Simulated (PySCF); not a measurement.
## Correlation energy of Bi (bismuth, neutral)

[Xe] 4f14 5d10 6s2 6p2 6d1, one real determinant (an excited configuration). Computed with PySCF 2.14 in aug-cc-pVQZ-DK3, with the spin-free X2C one-electron Hamiltonian (Gaussian nucleus). Frozen: [Xe] 4f14 5d10; 5 electrons correlated.

| level | correlation energy (mhartree) |
| --- | --- |
| CCSD | -64.74 |
| (T) | -2.93 |
| CCSD(T) | -67.67 |

Diagnostics: T1 = 0.021, D1 = 0.0648, largest double amplitude 0.152.

The real determinant used has ⟨L²⟩ near 8 against 12 for a pure F term, so it mixes terms. Spin-orbit coupling is strong in this species (close to jj coupling), so the high-spin LS determinant is a model state, not a physical level. The outer electron is Rydberg-like, and this basis confines it to a smaller radius and binds it less than a complete one would. A double-excitation amplitude exceeds 0.15, a sign of near-degeneracy.

Cost of the coupled-cluster step: about 40 core-seconds, for 5 correlated electrons.

The reference is one real determinant that mixes LS terms of this configuration.

Spin-orbit coupling is strong in this species, so the high-spin LS determinant is a model state.
